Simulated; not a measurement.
`CC(F)[SiH2]F` → `CCF` + `F[SiH]`  (silylene formation by 1,1-elimination)

Program: an electronic-structure code. Geometries: PBE0-D4/def2-TZVP. ΔE: electronic, gas phase. CCSD(T)/CBS is the MP2 limit (def2-TZVPP, def2-QZVPP) plus CCSD(T) − MP2 in def2-TZVPP, frozen cores. This one scheme is used for every species. Functionals use def2-TZVPP. B3LYP here is the variant with VWN-RPA as its local correlation; programs differ in this. Each species was taken in one conformer, which may not be the lowest.

| level | ΔE (kcal/mol) | difference from CCSD(T)/CBS |
| --- | --- | --- |
| PBE-D4 | 42.8 | -0.4 |
| r2SCAN-D4 | 47.7 | 4.5 |
| PBE0-D4 | 45.2 | 2.0 |
| B3LYP-D4 | 41.6 | -1.6 |
| ωB97X-V | 45.4 | 2.2 |
| ωB97M-V | 41.7 | -1.5 |
| B2PLYP | 41.1 | -2.1 |
| PBE | 40.7 | -2.5 |
| r2SCAN | 47.1 | 3.9 |
| PBE0 | 43.4 | 0.2 |
| B3LYP | 38.2 | -5.0 |
| HF/def2-TZVPP | 39.3 | -3.9 |
| MP2/def2-TZVPP | 45.5 | 2.3 |
| SCS-MP2/def2-TZVPP | 43.0 | -0.2 |
| CCSD/def2-TZVPP | 41.0 | -2.2 |
| CCSD(T)/def2-TZVPP | 41.7 | -1.5 |
| HF/def2-QZVPP | 39.2 | -4.0 |
| MP2/def2-QZVPP | 46.3 | 3.1 |
| SCS-MP2/def2-QZVPP | 43.9 | 0.7 |
| HF/CBS(def2) | 39.1 | -4.1 |
| MP2/CBS(def2) | 47.0 | 3.8 |
| CCSD/CBS(def2) | 42.4 | -0.8 |
| CCSD(T)/CBS | 43.2 | 0 |

Largest T1 diagnostic among the species: 0.015.

The D4 term adds +3.4 kcal/mol with B3LYP and +1.8 kcal/mol with PBE0; it sums over pairs of atoms, weighted by their polarisabilities, and B3LYP, whose exchange is more repulsive, gets the larger term. In def2-TZVPP, CCSD(T) changes the Hartree–Fock value by +2.4 kcal/mol (the triples alone add +0.7 kcal/mol) and MP2 changes it by +6.3 kcal/mol. From PBE to PBE0 (25 % exact exchange), in def2-TZVPP and without D4, ΔE moves by +2.8 kcal/mol.

CCSD(T)/CBS has its own doubt, a few kJ/mol and more with outer-core shells, so smaller differences from it don't rank the levels.

Wall times of runs on species here (3 to 11 atoms): PBE-D4/def2-TZVPP single point (3 runs), 0.45 to 2 s each on 2 to 4 threads; B97M-V/def2-TZVPP single point (2 runs), 1.2 to 5.5 s each on 2 threads; wB97M-V/def2-TZVPP single point (3 runs), 1.6 to 9 s each on 2 to 4 threads; PBE0-D4/def2-TZVP vibrational analysis (2 runs), 3.7 to 30 s each on 2 threads. The processor was Arm Neoverse V2 (where recorded). Some hosts were shared, so the times are rough. The program was a development build.
